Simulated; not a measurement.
A made-up structure of CH2B2OS, singlet:

| atom | x (Å) | y (Å) | z (Å) |
| --- | --- | --- | --- |
| B1 | -0.9486 | 0.8242 | -0.5953 |
| C2 | -0.0925 | 1.0602 | -1.6806 |
| B3 | -0.7811 | 0.1583 | 0.7011 |
| S4 | 0.5795 | -0.9172 | 1.0843 |
| O5 | 1.6011 | -0.9269 | -0.1839 |
| H6 | -1.5330 | 0.2854 | 1.6269 |
| H7 | 1.1745 | -0.4841 | -0.9524 |

It is relaxed with PBE-D4/def2-SVP and then PBE0-D4/def2-TZVP. Atoms count as bonded within 1.22 times the sum of their covalent radii (H–H: 0.88 Å). The end point is not checked to be a true minimum.

(1) Does its bonding change? (Judge from chemistry; the calculation decides.)

## Answers

(1) By the calculation: Yes. Formed: B1–S4, B1–H6, C2–B3, C2–H7; broken: B3–H6, O5–H7.

Where it ends: The first stage lowers the energy by 4.93 eV in 33 steps. It ends as CH₂B₂OS ([O][S]1[B]2[CH][BH]21):
```xyz
7
angstrom
B -0.5607 0.3887 0.2058
C -0.2029 0.4601 -1.2252
B 0.4813 -0.6339 -0.6810
S 0.4041 -1.2890 0.9573
O 1.5501 -0.9252 1.8209
H -1.2187 0.9511 1.0116
H -0.4533 1.0481 -2.0894
```

Labels in which every atom is bracketed show which atoms are joined, not bond orders.

For scale, one of the runs: PBE0-D4/def2-TZVP relaxation, 173 basis functions, launched by `dft run in.yaml --threads 2 --pin off --events-out ev --progress --plain --max-ram 4352MiB`. The run took about 64 s on 2 CPU threads of an Intel Xeon Platinum 8259CL (shared host).
